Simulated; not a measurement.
One change: `S[SiH2]BCCl` becomes `OBCCl`.

PBE0-D4/def2-TZVP geometries, multiplicity 1. Each molecule was computed in one conformer, which needn't be the lowest.

```tsv
property	`S[SiH2]BCCl`
HOMO–LUMO gap (PBE0/def2-TZVPP) / eV	6.03
size of the dipole moment (ωB97M-V/def2-TZVPP) / D	2.28
HOMO energy (ωB97M-V/def2-TZVPP) / eV	-9.28
HOMO–LUMO gap (PBE/def2-TZVPP) / eV	3.85
HOMO energy (B3LYP/def2-TZVPP) / eV	-6.88
LUMO energy (ωB97M-V/def2-TZVPP) / eV	0.82
```

(1) What does the change do to each property? (Estimate.)

Answers

(1) The program gave:
```tsv
property	`OBCCl`	shift
HOMO–LUMO gap (PBE0/def2-TZVPP) / eV	8.35	2.32
size of the dipole moment (ωB97M-V/def2-TZVPP) / D	1.12	-1.16
HOMO energy (ωB97M-V/def2-TZVPP) / eV	-10.84	-1.56
HOMO–LUMO gap (PBE/def2-TZVPP) / eV	5.93	2.08
HOMO energy (B3LYP/def2-TZVPP) / eV	-8.32	-1.44
LUMO energy (ωB97M-V/def2-TZVPP) / eV	1.75	0.93
```

With PBE0 the HOMO falls by 1.43 eV and the LUMO rises by 0.89 eV, so the gap widens by about 2.32 eV. PBE moves the HOMO by -1.24 eV and ωB97M-V by -1.56 eV. Dipoles are sizes alone; their direction can turn.

B3LYP here is the variant with VWN-RPA as its local correlation; programs differ in this.

Positive LUMOs are unbound, so they and the gaps depend on the basis.

Wall-clock times of runs on species here (8 to 11 atoms): PBE0-D4/def2-TZVPP single point (2 runs), 2.6 to 4.4 s each on 2 to 4 threads; PBE0-D4/def2-TZVP vibrational analysis, 95 s on 2 threads. They ran on Arm Neoverse V1 or Arm Neoverse V2. The hosts were shared, so the times are rough. The program was a development build.
